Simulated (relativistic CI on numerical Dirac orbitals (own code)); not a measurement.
**Forbidden lines of Rg⁴²⁺**

These numbers are calculated, not measured: Dirac-Coulomb-Breit CI, separate exchange-only KLI orbitals for each configuration, QED by a radiative potential, unscaled Slater integrals (own radial code, finite nucleus).

Configuration list (outside the closed core [Kr] 4d10 4f14): 5s2 5p6 5d, 5s2 5p6 5f, 5s2 5p5 5d2, 5s2 5p6 5g, 5s2 5p5 5d 5f, 5s2 5p6 6s, 5s 5p6 5d2, 5s2 5p5 5d 5g, 5s2 5p6 6p, 5s 5p6 5d 5f, 5s2 5p6 6d, 5s2 5p5 5d 6s, 5p6 5d3, 5p5 5d4, 5p5 5d3 5f. Double excitations out of closed p, d and f shells are left out; levels of such configurations are missing from the list, as are those of other unlisted configurations, and high levels can miss mixing partners. These lack a partner that the ground configuration has and come out too high: 5s2 5p5 5d 5g, 5s2 5p5 5d 6s.

```tsv
λ vac (nm)	Lower	Upper	Type	A (s⁻¹)	log gf
3.6707	5s2 5p5 5d2 4D°_5/2 [8]	5s2 5p5 5d 6s 4F°_9/2 [138]	E2	6.34e+07	-3.89
3.7006	5s2 5p6 5d 2D_3/2 [1]	5s2 5p6 6s 2S_1/2 [34]	E2	4.01e+08	-3.78
3.7015	5s2 5p5 5d2 4G°_9/2 [9]	5s2 5p5 5d 6s 4F°_9/2 [138]	E2	1.13e+08	-3.64
3.7046	5s2 5p5 5d2 2G°_7/2 [6]	5s2 5p5 5d 6s 2F°_7/2 [132]	E2	1.76e+08	-3.54
3.7095	5s2 5p5 5d2 4F°_7/2 [10]	5s2 5p5 5d 6s 4F°_9/2 [138]	E2	1.13e+08	-3.63
3.7331	5s2 5p5 5d2 4P°_5/2 [12]	5s2 5p5 5d 6s 4F°_9/2 [138]	E2	3.82e+07	-4.10
3.7445	5s2 5p5 5d2 2H°_11/2 [13]	5s2 5p5 5d 6s 4F°_9/2 [138]	E2	9.69e+07	-3.69
4.1949	5s2 5p5 5d2 4G°_11/2 [23]	5s2 5p5 5d 6s 4F°_9/2 [138]	E2	1.73e+08	-3.34
4.1954	5s2 5p5 5d2 2H°_11/2 [13]	5s2 5p5 5d 6s 2F°_7/2 [132]	E2	2.01e+08	-3.37
4.1970	5s2 5p6 5d 2D_5/2 [2]	5s2 5p6 6s 2S_1/2 [34]	E2	3.89e+08	-3.69
5.0253	5s2 5p5 5d2 4G°_11/2 [23]	5s2 5p5 5d2 2G°_9/2 [120]	E2	1.25e+07	-4.32
5.0253	5s2 5p5 5d2 4G°_11/2 [23]	5s2 5p5 5d2 2G°_9/2 [120]	M1	6.82e+07	-3.59
5.0304	5s2 5p5 5d2 2F°_7/2 [24]	5s2 5p5 5d2 2F°_5/2 [123]	M1	4.98e+07	-3.95
5.0310	5s2 5p5 5d2 2D°_5/2 [25]	5s2 5p5 5d2 2F°_5/2 [123]	E2	1.53e+07	-4.46
5.0310	5s2 5p5 5d2 2D°_5/2 [25]	5s2 5p5 5d2 2F°_5/2 [123]	M1	2.12e+07	-4.32
5.0876	5s2 5p5 5d2 2H°_11/2 [13]	5s2 5p5 5d2 2H°_9/2 [74]	E2	1.27e+07	-4.31
5.0876	5s2 5p5 5d2 2H°_11/2 [13]	5s2 5p5 5d2 2H°_9/2 [74]	M1	6.69e+07	-3.59
5.1016	5s2 5p5 5d2 2G°_7/2 [14]	5s2 5p5 5d2 2H°_9/2 [74]	M1	4.52e+06	-4.75
5.1016	5s2 5p5 5d2 2G°_7/2 [14]	5s2 5p5 5d2 2H°_9/2 [74]	E2	7.19e+06	-4.55
5.1133	5s2 5p5 5d2 4F°_9/2 [26]	5s2 5p5 5d2 2G°_9/2 [120]	E2	1.83e+07	-4.14
5.1133	5s2 5p5 5d2 4F°_9/2 [26]	5s2 5p5 5d2 2G°_9/2 [120]	M1	3.31e+07	-3.89
5.1868	5s2 5p5 5d2 2F°_7/2 [16]	5s2 5p5 5d2 2H°_9/2 [74]	M1	6.38e+06	-4.59
5.1868	5s2 5p5 5d2 2F°_7/2 [16]	5s2 5p5 5d2 2H°_9/2 [74]	E2	9.47e+06	-4.42
5.2331	5s2 5p5 5d2 2F°_7/2 [28]	5s2 5p5 5d2 2F°_5/2 [123]	M1	2.42e+07	-4.22
5.2372	5s2 5p5 5d2 4D°_5/2 [17]	5s2 5p5 5d2 4P°_1/2 [73]	E2	2.65e+07	-4.66
5.2381	5s2 5p5 5d2 2G°_9/2 [19]	5s2 5p5 5d2 2H°_9/2 [74]	E2	1.52e+07	-4.20
5.2381	5s2 5p5 5d2 2G°_9/2 [19]	5s2 5p5 5d2 2H°_9/2 [74]	M1	3.09e+07	-3.90
5.2619	5s2 5p5 5d2 4S°_3/2 [18]	5s2 5p5 5d2 4P°_1/2 [73]	M1	4.76e+07	-4.40
5.2801	5s2 5p5 5d2 2F°_7/2 [28]	5s2 5p5 5d2 2G°_9/2 [120]	E2	8.20e+06	-4.47
5.4068	5s2 5p5 5d2 2F°_5/2 [20]	5s2 5p5 5d2 2H°_9/2 [74]	E2	7.33e+06	-4.49
```

Terms are leading LS components. Brackets give the number of a level in order of energy, since labels repeat. The list gives strong lines, with weight on those to low levels, among the lowest 200 of 1745 levels, so that lines to higher ones, which can be the strongest, are missing. Levels whose partners in the same complex of configurations lie outside the list can be far off, and so can their lines. Rates are taken at the computed energies, electric ones in the length gauge.

At this charge energies of transitions that change n are usually good to better than 1 %, and those within a shell (Δn = 0) to a few per cent.

LS names give the leading component of a level, which can be under half, so a name can repeat, a term be missing and a line seem to break the LS rules.

Timing: the calculation behind this needed 2.2 s of wall time on one thread of Arm Neoverse V1. The host was shared, so the time is rough.
